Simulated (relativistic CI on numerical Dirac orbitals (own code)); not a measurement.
## What each ingredient does to the levels of Lv LIII

Base calculation: Dirac-Coulomb-Breit CI, orbitals from a KLI potential per configuration, model QED, unscaled Slater integrals.

CI space (outside the closed core [Kr] 4d10): 4f14 5s2 5p2, 4f14 5s2 5p 5d, 4f14 5s 5p3, 4f14 5s2 5d2, 4f14 5p4, 4f14 5s2 5p 5f, 4f14 5s 5p2 5d, 4f14 5s2 5p 5g, 4f14 5s2 5f2, 4f14 5s 5p2 5f, 4f14 5p2 5d2, 4f12 5s2 5p4, 4f14 5s2 5d 5f, 4f14 5s 5p2 5g, 4f14 5s2 5p 6s, 4f14 5s2 5g2, 4f13 5s2 5p3, 4f14 5s 5p 5d2, 4f14 5p3 5d, 4f14 5s2 5d 6s, 4f13 5s 5p4, 4f14 5p2 5f2, 4f14 5s2 5d 5g, 4f14 5s2 5p 6p, 4f14 5s 5p 5d 5f, 4f14 5p3 5f, 4f14 5s2 5f 6s, 4f14 5p2 5g2, 4f14 5s2 5f 5g, 4f14 5s 5p 5d 6s, 4f13 5s2 5p 5d2, 4f14 5s2 5p 6d, 4f14 5p3 6s, 4f14 5s 5p2 6s, 4f13 5s 5p3 5d, 4f13 5s2 5p2 5d. Levels of other configurations are missing.

Variants: (1) QED terms removed; (2) one mean potential for all configurations. Shifts of the energy above 4f14 5s2 5p2 3P_0, in eV, for the lowest level and the first level of each name with at least 55 % of one term (blank where a level changes its place among those of its configuration and J or its character, or is not in the variant):

```
               Level     Base    Δ(1)    Δ(2)
   4f14 5s2 5p2 3P_0    0.000   0.000   0.000
   4f14 5s2 5p2 3P_1  341.933  +0.090  -0.038
   4f14 5s2 5p2 1D_2  345.551  +0.092  -0.038
4f14 5s2 5p 5d 3F°_2  525.401  +0.781  -0.246
   4f14 5s2 5p2 3P_2  690.589  +0.193  -0.077
   4f14 5s2 5p2 1S_0  699.322  +0.196  -0.078
   4f14 5s 5p3 3D°_3  808.977  +2.131  -0.159
 4f14 5s2 5p 5f 3G_3  811.508  +0.793  -0.410
   4f14 5s 5p3 3P°_0  813.615  +2.110  -0.163
   4f14 5s 5p3 1D°_2  822.393  +2.097  -0.166
4f14 5s2 5p 5d 3P°_0  882.623  +0.917  -0.242
4f14 5s2 5p 5d 3P°_1  883.159  +0.909  -0.243
   4f13 5s2 5p3 3D_1  901.222  -1.165  +0.077
4f14 5s2 5p 5d 3F°_4  927.751  +0.797  -0.245
       4f14 5p4 3P_2  944.047  +4.012  -0.336
4f14 5s2 5p 5d 3D°_3  945.090  +0.821  -0.245
4f14 5s2 5p 5d 1P°_1  947.712  +0.788  -0.246
       4f14 5p4 1S_0  952.012  +4.004  -0.338
4f14 5s2 5p 6s 3P°_0  958.881  -0.647  -0.632
4f14 5s2 5p 6s 3P°_1  960.021  -0.624  -0.622
 4f14 5s 5p2 5d 5D_0  979.965  +2.847  -0.378
 4f14 5s 5p2 5d 3F_2  998.686  +2.809  -0.386
```

At this charge energies of transitions that change n are usually good to better than 1 %, and those within a shell (Δn = 0) to a few per cent.

Ionisation energy from the two ground configurations alone: base 2668.72 eV; QED terms removed 2669.42 eV.

LS names give the leading component of a level, which can be under half, so a name can repeat, a term be missing and a line seem to break the LS rules.

Run times: 3 timed runs behind this took 3.4 to 5.7 s of wall time each, on one thread (processor not recorded).
